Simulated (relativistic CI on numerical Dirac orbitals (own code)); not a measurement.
**Level scheme of Mt86+**

Calculated at this level of theory: Dirac-Coulomb-Breit CI, KLI orbitals optimised for each configuration, model QED (radiative potential, 1s self-energy scaled to tabulated hydrogen-like ionisation energies), unscaled Slater integrals (own radial code, finite nucleus).

Configuration list (outside the closed core [Ne]): 3s²3p⁶3d⁵, 3s²3p⁵3d⁶, 3s²3p⁴3d⁷, 3s3p⁶3d⁶, 3p⁶3d⁷, 3s3p⁵3d⁷, 3s²3p⁶3d⁴4s, 3s²3p⁶3d⁴4p, 3s²3p⁴3d⁶4s, 3s²3p⁵3d⁵4s, 3s²3p⁶3d⁴4f, 3s²3p⁶3d³4s², 3s²3p⁶3d⁴5s, 3p⁶3d⁶4s, 3p⁶3d⁵4s². Levels of other configurations are missing.

The lowest level is 3s²3p⁶3d⁵ ²D5/2, with 29 % of that term; Hund's rules for 3s²3p⁶3d⁵ give ⁶S with J = 5/2, of which the calculation keeps J, while another term leads.

| No. | Configuration | Term | J | E (eV) | % | Lifetime (s) |
| --- | --- | --- | --- | --- | --- | --- |
| 1 | 3s²3p⁶3d⁵ | ²D | 5/2 | 0.00 | 29 |  |
| 2 | 3s²3p⁶3d⁵ | ⁴P | 5/2 | 417.76 | 26 | 9.76e-10 |
| 3 | 3s²3p⁶3d⁵ | ²H | 11/2 | 432.28 | 49 |  |
| 4 | 3s²3p⁶3d⁵ | ⁴G | 7/2 | 433.71 | 28 | 2.42e-09 |
| 5 | 3s²3p⁶3d⁵ | ⁴D | 3/2 | 439.46 | 36 | 1.17e-09 |
| 6 | 3s²3p⁶3d⁵ | ²G | 9/2 | 444.89 | 39 | 2.99e-06 |
| 7 | 3s²3p⁶3d⁵ | ²D | 5/2 | 453.42 | 44 | 1.69e-07 |
| 8 | 3s²3p⁶3d⁵ | ²G | 7/2 | 459.82 | 38 | 3.51e-08 |
| 9 | 3s²3p⁶3d⁵ | ²S | 1/2 | 465.30 | 39 | 8.38e-07 |
| 10 | 3s²3p⁶3d⁵ | ²D | 3/2 | 495.63 | 69 | 3.03e-08 |
| 11 | 3s²3p⁶3d⁵ | ⁶S | 5/2 | 850.52 | 41 | 5.59e-10 |
| 12 | 3s²3p⁶3d⁵ | ⁴G | 11/2 | 861.37 | 52 | 1.41e-09 |
| 13 | 3s²3p⁶3d⁵ | ⁴D | 7/2 | 864.39 | 53 | 9.48e-10 |
| 14 | 3s²3p⁶3d⁵ | ⁴G | 9/2 | 865.99 | 66 | 1.41e-09 |
| 15 | 3s²3p⁶3d⁵ | ²I | 13/2 | 866.57 | 100 | 7.60e-09 |
| 16 | 3s²3p⁶3d⁵ | ⁴D | 1/2 | 879.61 | 80 | 7.47e-10 |
| 17 | 3s²3p⁶3d⁵ | ²F | 5/2 | 880.36 | 43 | 1.07e-09 |
| 18 | 3s²3p⁶3d⁵ | ⁴P | 3/2 | 880.44 | 54 | 6.34e-10 |
| 19 | 3s²3p⁶3d⁵ | ²H | 9/2 | 887.34 | 54 | 1.06e-09 |
| 20 | 3s²3p⁶3d⁵ | ²G | 7/2 | 891.02 | 61 | 3.02e-09 |
| 21 | 3s²3p⁶3d⁵ | ²D | 3/2 | 895.75 | 80 | 2.41e-09 |
| 22 | 3s²3p⁶3d⁵ | ⁴F | 5/2 | 898.21 | 66 | 8.99e-10 |
| 23 | 3s²3p⁶3d⁵ | ²G | 7/2 | 906.74 | 50 | 2.04e-09 |
| 24 | 3s²3p⁶3d⁵ | ⁴P | 1/2 | 908.97 | 52 | 1.39e-09 |
| 25 | 3s²3p⁶3d⁵ | ²G | 9/2 | 921.82 | 82 | 3.67e-09 |
| 26 | 3s²3p⁶3d⁵ | ²P | 3/2 | 950.02 | 74 | 3.67e-09 |
| 27 | 3p⁵3d⁶(3F) | ⁴G° | 11/2 | 952.65 | 44 | 1.48e-11 |
| 28 | 3s²3p⁶3d⁵ | ²D | 5/2 | 958.20 | 84 | 2.66e-09 |
| 29 | 3p⁵3d⁶(1D) | ²D° | 5/2 | 967.99 | 32 | 1.18e-11 |
| 30 | 3p⁵3d⁶(3F) | ⁴F° | 9/2 | 970.02 | 39 | 1.37e-11 |
| 31 | 3p⁵3d⁶(3P) | ⁴D° | 7/2 | 977.28 | 36 | 9.22e-13 |
| 32 | 3p⁵3d⁶(1D) | ²P° | 1/2 | 989.15 | 44 | 1.35e-11 |
| 33 | 3p⁵3d⁶(3F) | ²F° | 7/2 | 1011.42 | 30 | 2.98e-13 |
| 34 | 3p⁵3d⁶(1S) | ²P° | 3/2 | 1026.25 | 37 | 3.70e-12 |
| 35 | 3p⁵3d⁶(3F) | ²D° | 5/2 | 1045.45 | 29 | 8.74e-14 |
| 36 | 3p⁵3d⁶(1S) | ²P° | 3/2 | 1047.22 | 28 | 1.04e-13 |
| 37 | 3s²3p⁶3d⁵ | ⁴P | 5/2 | 1301.80 | 31 | 4.25e-10 |
| 38 | 3s²3p⁶3d⁵ | ²H | 11/2 | 1315.24 | 51 | 8.23e-10 |
| 39 | 3s²3p⁶3d⁵ | ²F | 7/2 | 1316.55 | 28 | 6.06e-10 |
| 40 | 3s²3p⁶3d⁵ | ⁴D | 3/2 | 1322.94 | 34 | 4.86e-10 |
| 41 | 3s²3p⁶3d⁵ | ²G | 9/2 | 1328.57 | 45 | 8.46e-10 |
| 42 | 3s²3p⁶3d⁵ | ²D | 5/2 | 1337.43 | 51 | 8.18e-10 |
| 43 | 3s²3p⁶3d⁵ | ²G | 7/2 | 1343.53 | 43 | 8.32e-10 |
| 44 | 3s²3p⁶3d⁵ | ²S | 1/2 | 1352.99 | 40 | 8.39e-10 |
| 45 | 3p⁵3d⁶(5D) | ⁶F° | 11/2 | 1379.27 | 46 | 9.93e-12 |

Energies count from the lowest computed level; ° marks odd parity; lifetimes are radiative, by E1, M1, E2, M2 decay to levels of this space only; some are left blank where a channel outside the calculation adds to the decay or the decay crosses a small, uncertain gap. Percentages are summed over parent terms; the parents shown are those of the largest component, closed shells are left out there.

The mean weight of the leading LS term, summed over parents, in these 45 levels is 48 %, and that of the leading jj configuration (from the same eigenvectors) 100 %, so jj coupling describes them better and the LS labels are nominal.

At this charge energies of transitions that change n are usually good to better than 1 %, and those within a shell (Δn = 0) to a few per cent.

LS names give the leading component of a level, which can be under half, so a name can repeat, a term be missing and a line seem to break the LS rules.

The calculation behind this took 2.1 s of wall time on one thread (processor not recorded).
